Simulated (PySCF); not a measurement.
Job file and geometry (Å, from GFN2-xTB) of an NMR shielding run on `C#[C][Ge@@H]([SiH3])[SiH2]F`, C2H7FGeSi2, GIAO PBE0/pcSseg-1 NMR shielding, non-relativistic, gas phase (PySCF); density fitting, a coarse starting grid and PySCF grid level 2 are the driver's defaults:

```
$ OMP_NUM_THREADS=1 python probes_run.py task.json out

{"job": {"kind": "nmr", "xc": "PBE0", "basis": "pcSseg-1"}, "charge": 0, "multiplicity": 1}
C      2.914580    -0.430663    -0.511366
C      1.797122    -0.302157    -0.082833
Ge     0.010609    -0.068754     0.549406
Si    -0.591806     2.191435     0.253257
Si    -1.197599    -1.870768    -0.338702
F     -2.753863    -1.444603    -0.249110
H      3.895307    -0.546826    -0.878154
H      0.222939    -0.336037     2.040415
H     -0.736509     2.482631    -1.174662
H      0.429350     3.080287     0.809207
H     -1.865850     2.464912     0.919988
H     -0.988249    -2.097900    -1.764368
H     -1.140418    -3.121072     0.409194
```

Question: Write the output of this run.

Answer: 
```
coarse grid: 53208 points
cycle   1  E = -2835.1640495218  dE = -3.090e-01  |g| = 1.047e+00  |ddm| = 3.582e+00
cycle   2  E = -2835.0695364287  dE =  9.451e-02  |g| = 1.268e+00  |ddm| = 1.720e+00
cycle   3  E = -2835.2742969681  dE = -2.048e-01  |g| = 1.640e-01  |ddm| = 1.115e+00
cycle   4  E = -2835.2776769769  dE = -3.380e-03  |g| = 6.535e-02  |ddm| = 1.646e-01
cycle   5  E = -2835.2782172833  dE = -5.403e-04  |g| = 2.387e-02  |ddm| = 5.659e-02
cycle   6  E = -2835.2783477270  dE = -1.304e-04  |g| = 6.816e-03  |ddm| = 1.904e-02
cycle   7  E = -2835.2783587394  dE = -1.101e-05  |g| = 8.902e-04  |ddm| = 6.891e-03
cycle   8  E = -2835.2783589802  dE = -2.408e-07  |g| = 1.253e-04  |ddm| = 1.752e-03
final grid: 108520 points
cycle   9  E = -2835.2783864776  dE = -1.940e-08  |g| = 1.488e-04  |ddm| = 1.360e-03
cycle  10  E = -2835.2783864759  dE =  1.628e-09  |g| = 1.857e-04  |ddm| = 3.216e-04
cycle  11  E = -2835.2783864823  dE = -6.386e-09  |g| = 3.878e-05  |ddm| = 1.567e-04
cycle  12  E = -2835.2783864827  dE = -3.729e-10  |g| = 1.095e-05  |ddm| = 3.713e-05
converged SCF energy = -2835.2783864827

GIAO shielding tensors (ppm)
atom      isotropic    diamagn.    paramagn.     s11        s22        s33       span
  0 C       80.782     260.345    -179.564     -7.955     -3.941    254.240    262.194
  1 C      104.088     272.466    -168.378      7.313     10.532    294.419    287.106
  2 Ge    1671.102    2759.115   -1088.013   1608.838   1673.279   1731.188    122.351
  3 Si     452.096     879.080    -426.983    435.075    451.001    470.213     35.137
  4 Si     334.631     875.746    -541.115    263.816    314.392    425.685    161.869
  5 F      420.524     466.786     -46.262    372.865    443.487    445.220     72.355
  6 H       29.985      33.932      -3.947     24.476     24.579     40.901     16.425
  7 H       27.274      29.117      -1.843     20.818     22.304     38.699     17.881
  8 H       27.824      27.922      -0.098     24.012     25.743     33.718      9.705
  9 H       27.845      27.692       0.153     23.987     25.736     33.813      9.826
 10 H       27.971      27.733       0.238     23.979     25.684     34.252     10.273
 11 H       25.949      27.547      -1.598     22.245     25.286     30.315      8.070
 12 H       25.830      26.915      -1.085     22.003     24.847     30.640      8.636
```

Relativistic effects, spin–orbit coupling among them, are left out; they matter for Ge and for the light atoms bonded to it.

Size and cost of the density-fitted run: 175 basis functions, 29 s wall time on 1 thread of an Arm Neoverse V1, shared host; peak memory 0.84 GiB.
